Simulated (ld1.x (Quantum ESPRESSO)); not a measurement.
**Po, TM: configuration errors across variants**

polonium (Po), norm-conserving Troullier–Martins (Kleinman–Bylander form), made with ld1.x (Quantum ESPRESSO) 7.5 (LDA (PZ), scalar-relativistic). Core [Xe] 4f14 5d10, reference 6s1 6p5. Waves: 6p (bound): rc 2.05 bohr; 6s (bound): rc 1.50 bohr. Local part: the s channel. Core correction: a·sin(br)/r model core inside 1.00 bohr.

All-electron excitation energies from the reference (eV): (1) 6s2 6p4 -11.562; (2) 6s2 6p3 -2.129; (3) 6s2 6p2 15.156; (4) 6s1 6p4 10.114; (5) 6s2 6p0 76.046; (6) 6s2 6p4.3 -13.002; (7) 6s0 6p6 11.911; (8) 6s1 6p5 spin -0.475; (9) 6s2 6p4 spin -12.004.

Spin tests fill each open shell by Hund’s rule, majority spin first.

3 further variants failed, have other tests or another functional or relativity, and are left out.

A true bound ghost makes a file unfit for plane-wave use even where its test errors are small: the radial tests pick states by their node count and pass the ghost by.

Errors AE − PS in meV (a dash: test not solved or not reliable):

```csv
change,(1),(2),(3),(4),(5),(6),(7),(8),(9),bound ghosts
base,-27,-25,-39,-8.6,-274,-28,-35,-1.7,-27,none
core correction a·sin(br)/r model core inside 0.82 bohr,-27,-25,-39,-8.6,-274,-28,-35,-1.9,-27,none
"all radii but the core radius scaled by about 0.89 (s 1.34, p 1.82 bohr)",-26,-30,-53,-8.8,-305,-26,-52,-2.1,-28,p
wave 6s (bound): rc 1.50 bohr becomes 6s (bound): rc 2.10 bohr,-23,-19,-30,-8.2,-270,-24,-27,-0.7,-22,none
wave 6p (bound): rc 2.05 bohr becomes 6p (bound): rc 2.80 bohr,-20,-19,-36,-8.7,-328,-21,-26,-3.8,-23,none
```

(1) Give the same row for: local potential all-electron potential smoothed inside 1.15 bohr (lloc = -1).

Answers

(1) -28, -26, -38, -7.6, -271, -28, -34, -1.7, -27; bound ghosts: s, p, d.

Time and hardware: 6 timed runs behind this needed 1.5 to 1.6 s of wall time each (median 1.6 s), on one thread (processor not recorded).
